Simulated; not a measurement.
Reactions of BrF₃Zr (`[F][Zr]([F])([F])[Br]`).

Calculated with an electronic-structure code (gas phase, PBE0-D4/def2-TZVP geometries, no zero-point term in ΔE). CCSD(T)/CBS is the MP2 limit (def2-TZVPP, def2-QZVPP) plus CCSD(T) − MP2 in def2-TZVPP, frozen cores. This one scheme is used for every species. Elements past krypton have def2 core potentials. For Br, I, Zr outer-core shells are correlated without core-valence functions, which leaves a few kJ/mol of doubt a bond. Scalar relativity is left out up to krypton. Each species was taken in one conformer, which may not be the lowest.

(1) Order these by ΔE at CCSD(T)/CBS, lowest first. (Estimate.)
A. `[F][Zr]([F])([F])[Br]` + `N=C=O` → `O=C=[N][Zr]([F])([F])[F]` + HBr
B. `[F][Zr]([F])([F])[Br]` + tert-butylamine → `CC(C)(C)[NH][Zr]([F])([F])[F]` + HBr
C. `[F][Zr]([F])([F])[Br]` + HI → `[F][Zr]([F])([F])[I]` + HBr

Largest T1 diagnostic: 0.018, for `O=C=[N][Zr]([F])([F])[F]`.

Results:

(1) C (+2.7 kcal/mol), A (+6.7 kcal/mol), B (+19.2 kcal/mol).

Wall-clock times of runs on species here: CCSD(T)/def2-TZVPP single point (8 runs), 0.8 s to 12 min each. They ran on 2 to 5 threads of various AMD EPYC and Arm Neoverse processors (where recorded), plus one NVIDIA H100 GPU for one of the runs. Some shared hosts and GPUs; development build.
